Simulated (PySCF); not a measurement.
C₇H₁₁O (doublet state).
Structure used (GFN2-xTB), in Å, numbered top down from 1:
```
atom  x, y, z in Å
C1     2.4330    0.9257   -0.3562
C2     1.1100    0.7846    0.3574
O3     0.5816    1.6946    0.9531
C4     0.4842   -0.6087    0.2272
C5    -0.2573   -0.3665   -1.0221
C6    -1.7012   -0.1619   -0.7754
C7    -1.8316   -0.1413    0.7540
C8    -0.5979   -0.8892    1.2701
H9     3.2142    0.5395    0.2991
H10    2.6408    1.9739   -0.5564
H11    2.4530    0.3574   -1.2809
H12    1.2675   -1.3684    0.1745
H13    0.1964   -0.2734   -1.9905
H14   -2.2733   -0.9940   -1.2096
H15   -2.0853    0.7518   -1.2396
H16   -2.7591   -0.5966    1.0972
H17   -1.7982    0.8883    1.1065
H18   -0.3020   -0.5430    2.2591
H19   -0.7844   -1.9635    1.3132
```

The hyperfine couplings belong to this conformer and change with its torsions.

As a line formula: `CC(=O)[C@@H]1[CH]CCC1` [radical].

Method used: PySCF 2.14.0, UKS B3LYP, pcH-1 on C H O, non-relativistic, mean-field spin-orbit, GIAO. One conformer (not necessarily the lowest) at the GFN2-xTB geometry, without solvent, vibrations or thermal averaging. Couplings are sensitive to structure, and on GFN2-xTB geometries they can be far from those on DFT ones. No stability test was run, so a lower SCF solution isn't excluded.

Predict the first-order ENDOR lines of H14, H15, H12, H13, H9/H10/H11, H19, H17, H16 and H18 under fast tumbling at B = 344.8 mT (X band).

ν± = |νn ± a/2|, one line for each electron-spin manifold; νn = |g_N| × 7.62259 MHz/T × B.

```tsv
nuclei	isotope	g_N	νn (MHz)	a_iso (MHz)	lower line (MHz)	upper line (MHz)
H14	1H	5.5857	14.68	130.66	50.65	80.01
H15	1H	5.5857	14.68	81.53	26.09	55.45
H12	1H	5.5857	14.68	78.34	24.49	53.85
H13	1H	5.5857	14.68	-59.24	14.94	44.30
H9/H10/H11	1H	5.5857	14.68	1.99	13.69	15.68
H19	1H	5.5857	14.68	-1.46	13.95	15.41
H17	1H	5.5857	14.68	-1.46	13.95	15.41
H16	1H	5.5857	14.68	-1.46	13.95	15.41
H18	1H	5.5857	14.68	-0.56	14.40	14.96
```

Which pairs are centred on the nuclear Larmor frequency, and which on half the coupling?

Centred on νn, since |a| < 2νn: H9/H10/H11, H19, H17, H16 and H18. Centred on |a|/2 and split by 2νn: H14, H15, H12 and H13.

Class means assume fast exchange of nuclei equivalent by connectivity; if that motion is slow, each nucleus keeps its own coupling.

The PySCF run behind this (19 atoms in its input) took 3.6 min of wall time on one thread of Intel Xeon at 2.5 GHz, with a peak memory of 0.96 GiB. The host was shared, so the time is rough.
